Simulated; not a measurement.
C2H5ClMg: where a starting geometry ends

The starting geometry of this gas-phase triplet was optimised with GFN2-xTB as a singlet.

```xyz
9

C    -0.4692    1.4479   -0.1542
C     1.8971   -1.2719   -0.6506
Cl   -0.9687   -1.8273    1.0072
Mg    0.0024   -0.4592   -1.0485
H    -1.5321    1.5576    0.0582
H     0.0758    1.4819    0.7904
H    -0.1512    2.2938   -0.7589
H     2.6848   -0.7125   -1.2004
H    -1.4504   -2.5563    1.9396
```

Q: Where would you expect an optimisation with PBE0-D4/def2-SVP to take it?

A: It rearranges, giving a structure given below by its coordinates. Distances that change by over a tenth: C1–Mg4 (2.16 → 2.55 Å), Cl3–Mg4 (2.65 → 2.23 Å). Contacts that open: Cl3–H9 (1.28 → 4.82 Å). Contacts that close: C2–H9 (4.42 → 1.10 Å).

The energy falls by 3.42 eV over 70 steps:

```csv
step,E − E(last) (eV)
1,3.415
9,2.046
16,1.841
24,0.605
32,0.235
39,0.009
47,0.004
55,0.001
62,0.000
70,0.000
```

Final geometry (Å):

```xyz
9

C    -0.5550    1.5221   -0.0707
C     1.3670   -1.3471   -0.3844
Cl   -2.4202   -1.1859    1.5262
Mg   -0.4706   -0.9716    0.4728
H    -1.5340    1.6175    0.4071
H     0.3425    1.8210    0.4769
H    -0.4933    1.4370   -1.1586
H     2.0025   -0.6015   -0.8863
H     1.8497   -2.3374   -0.4001
```

Frequencies at the end are all real (lowest 47 cm⁻¹). Open shells are spin-unrestricted. The triplet needn't be the ground state. Run with an electronic-structure code, 3.5 min on 2 threads of Arm Neoverse V2, on a shared host.
